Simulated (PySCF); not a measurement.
Precursor series W NH2-CH3. Gas-phase values, no solvent. One relaxed conformer stands for each flexible species; it need not be the lowest.

Level of theory: TPSSh-D3(BJ)/def2-TZVP // r2SCAN-D4/def2-SVP (PySCF). 

```json
[
 {"species": "1 of 6 NH2 replaced by CH3 ([W(NH2)5(CH3)])", "charge on the central atom (Mulliken) (e)": "1.38", "coordination number": "6", "HOMO–LUMO gap (eV)": "___"},
 {"species": "2 of 6 NH2 replaced by CH3 ([W(NH2)4(CH3)2])", "charge on the central atom (Mulliken) (e)": "___", "coordination number": "6", "HOMO–LUMO gap (eV)": "3.77"},
 {"species": "3 of 6 NH2 replaced by CH3 ([W(NH2)3(CH3)3])", "charge on the central atom (Mulliken) (e)": "1.28", "coordination number": "6", "HOMO–LUMO gap (eV)": "3.70"},
 {"species": "4 of 6 NH2 replaced by CH3 ([W(NH2)2(CH3)4])", "charge on the central atom (Mulliken) (e)": "1.06", "coordination number": "___", "HOMO–LUMO gap (eV)": "4.02"},
 {"species": "5 of 6 NH2 replaced by CH3 ([W(NH2)(CH3)5])", "charge on the central atom (Mulliken) (e)": "___", "coordination number": "6", "HOMO–LUMO gap (eV)": "3.42"},
 {"species": "6 of 6 NH2 replaced by CH3 ([W(CH3)6])", "charge on the central atom (Mulliken) (e)": "0.83", "coordination number": "6", "HOMO–LUMO gap (eV)": "3.87"}
]
```

Question: What belongs in the gaps?

Answer: 
- 1 of 6 NH2 replaced by CH3 ([W(NH2)5(CH3)]), HOMO–LUMO gap (eV): 3.81
- 2 of 6 NH2 replaced by CH3 ([W(NH2)4(CH3)2]), charge on the central atom (Mulliken) (e): 1.32
- 4 of 6 NH2 replaced by CH3 ([W(NH2)2(CH3)4]), coordination number: 6
- 5 of 6 NH2 replaced by CH3 ([W(NH2)(CH3)5]), charge on the central atom (Mulliken) (e): 1.00
